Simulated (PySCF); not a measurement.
All of these have the formula C5H8O3. Level of theory: TDDFT PBE0/def2-SVPD, vertical, gas phase, core orbitals frozen in the response in PySCF 2.14.0, density-fitted response routines. Geometries: GFN2-xTB; one conformer of each isolated species. Triplets are in the Tamm–Dancoff approximation.

Problem. Rank by computed LUMO energy, highest first.
A. `COCC(=C=O)OC`
B. `O=C(O)[C@H]1CCCO1`
C. `CC[C@@H]1COC(=O)O1`
D. `COC/C=C/C(=O)O`
E. `C[C@H](C=O)COC=O`

Solution. C (0.32 eV), B (-0.10 eV), E (-1.04 eV), D (-1.31 eV), A (-1.62 eV).

```csv
SMILES,LUMO (eV),first f ≥ 0.01 (nm),α (au),f (S1),T1 (eV),S1 mainly
CC[C@@H]1COC(=O)O1,0.32,155,67.5,0.000,6.69,H→L+4 (49%)
O=C(O)[C@H]1CCCO1,-0.10,181,67.6,0.001,5.02,H→L (84%)
C[C@H](C=O)COC=O,-1.04,184,69.2,0.000,3.70,H→L (98%)
COC/C=C/C(=O)O,-1.31,222,76.9,0.000,3.84,H-1→L (97%)
COCC(=C=O)OC,-1.62,255,73.8,0.000,2.56,H→L (99%)
```

H and L stand for HOMO and LUMO.

Timing: 5 timed runs behind this (TDDFT PBE0/def2-SVPD; inputs of 16 atoms) took 35 to 89 s of wall time each (median 50 s), on one thread of Arm Neoverse N1 or Arm Neoverse V2 (where recorded). Some hosts were shared with other jobs.
